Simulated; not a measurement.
Reactions of `B1C=C1`.

Isolated molecules relaxed with PBE0-D4/def2-TZVP; ΔE leaves out vibrations. CCSD(T)/CBS adds triple-zeta CCSD(T) − MP2 to the extrapolated MP2 energy (def2 sets, frozen cores). This one scheme is used for every species. DFT in def2-TZVPP. Elements past krypton have def2 core potentials. For Br, Sn outer-core shells are correlated without core-valence functions, which leaves a few kJ/mol of doubt a bond. Scalar relativity is left out up to krypton. One conformer a species, not always the lowest.

```json
{"reaction": "`B1C=C1` + `N=CB(O)Cl` → `ClB1C=C1` + `N=CBO`", "LDA (SPW92) (eV)": "0.13", "MP2/CBS(def2) (eV)": "0.17", "CCSD(T)/def2-SVP (eV)": "0.09"}
{"reaction": "`B1C=C1` + `S[Si]Br` → `BrB1C=C1` + `[SiH]S`", "LDA (SPW92) (eV)": "0.66", "MP2/CBS(def2) (eV)": "0.71", "CCSD(T)/def2-SVP (eV)": "0.45"}
{"reaction": "`B1C=C1` + `CCC(C)CO` → `OCB1C=C1` + `CCCC`", "LDA (SPW92) (eV)": "-0.22", "MP2/CBS(def2) (eV)": "-0.18", "CCSD(T)/def2-SVP (eV)": "-0.12"}
{"reaction": "`B1C=C1` + `CC[Si]C` → `CB1C=C1` + `C[Si]C`", "LDA (SPW92) (eV)": "-0.64", "MP2/CBS(def2) (eV)": "-0.61", "CCSD(T)/def2-SVP (eV)": "-0.56"}
{"reaction": "`B1C=C1` + `C[CH2][SnH2][F]` → `FB1C=C1` + `C[CH2][SnH3]`", "LDA (SPW92) (eV)": "-0.60", "MP2/CBS(def2) (eV)": "-0.29", "CCSD(T)/def2-SVP (eV)": "-0.65"}
```

Task: Give the CCSD(T)/CBS values in the same order. (Best estimate.)

Result: the program gave: 0.16, 0.66, -0.19, -0.60, -0.34 eV.

Largest T1 diagnostic: 0.016, for `[SiH]S`.

Wall times of runs on species here (4 to 18 atoms): PBE0-D4/def2-TZVPP single point (16 runs), 0.85 to 8 s each on 2 to 4 threads, plus one NVIDIA H100 GPU for one of the runs; PBE0-D4/def2-TZVP vibrational analysis (15 runs), 16 s to 6.6 min each on 2 to 4 threads. They ran on various AMD EPYC, Arm Neoverse and Intel Xeon processors (where recorded). Some hosts and some GPUs were shared, and the program was a development build.
